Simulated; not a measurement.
Results of a calculation; reference values are marked as such.
Valence configurations of the mendelevium ion Md+ (all share [Rn]). Level of theory: Dirac Kohn-Sham, PBE, spin-unpolarised, spherical densities, point nucleus; open shells fill j = l - 1/2 first (a radial shooting solver on a logarithmic mesh with Libxc functionals). Order these by energy: 5f13 6d1; 5f13 7s1; 5f14; 5f12 7s2; 5f11.5 7s1.5 7p1; 5f12 6d1 7s1; 5f11.5 6d1 7s1.5; 5f11 7s2 7p1; 5f11.5 6d0.5 7s1 7p1; 5f12 7s1 7p1.

Answer. From the lowest, in eV above it: 5f13 7s1 0.000; 5f14 0.457; 5f13 6d1 3.256; 5f12 7s2 3.596; 5f12 6d1 7s1 6.140; 5f12 7s1 7p1 7.778; 5f11.5 6d1 7s1.5 9.219; 5f11.5 7s1.5 7p1 11.557; 5f11.5 6d0.5 7s1 7p1 12.462; 5f11 7s2 7p1 16.580. NIST lists [Rn] 5f13 7s1 as the ground configuration; this level of theory agrees among the configurations tried. The energies are those of spherical spin-averaged densities, not of single terms.

Run times: 10 timed runs behind this took 0.21 to 0.24 s of wall time each (median 0.23 s), on one thread of Arm Neoverse V2. The hosts were shared, so the times are rough.
